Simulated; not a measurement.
BaCl₂, charge -1, doublet, geometry from GFN2-xTB (such geometries of metal compounds can be far from the true shape) (a state made from the parent by changing its charge; the spin is typed, not shown lowest) (core potentials on Ba) (a gas-phase anion, which may not be bound at this level).

The input:
Input:
```yaml
crystal:
  periodic: [false, false, false]
  atoms:
    - {symbol: Ba, position_ang: [0.00338648, 0.00412225, 0.00467585]}
    - {symbol: Cl, position_ang: [1.85484627, 0.44365118, -1.75222559]}
    - {symbol: Cl, position_ang: [-1.86600174, -0.45723037, 1.73682281]}
basis:
  gaussian:
    orbitals: def2-TZVP
hamiltonian:
  xc: hf
total_charge: -1
magnetization: {spin_polarized: true, initial_magnetization: 1}
```

**Question.** Predict the <S^2> from the program with HF/def2-TZVP.

**Answer.** 0.751

**Question.** Predict the number of basis functions from HF/def2-TZVP.

**Answer.** 114

**Question.** Predict the total energy from HF/def2-TZVP.

**Answer.** -944.319544 Ha

A gas-phase anion may not be bound at this level; its values then depend on the basis.
